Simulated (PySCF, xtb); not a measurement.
1-chloro-1-fluoroethene (C₂H₂ClF), SMILES ClC(F)=C.

GFN2-xTB (xtb 6.7.1) at its own geometry gives an orbital gap of 4.89 eV and a dipole moment of 1.83 D.

Geometry optimised at TPSSh-D3(BJ)/def2-SVP.

Q: What does CAM-B3LYP/def2-TZVPD in PySCF give? (Estimate from the structure and the level; the computed values follow.)

A: gap 9.75 eV (levels -9.06 and 0.70 eV), dipole 1.40 D.
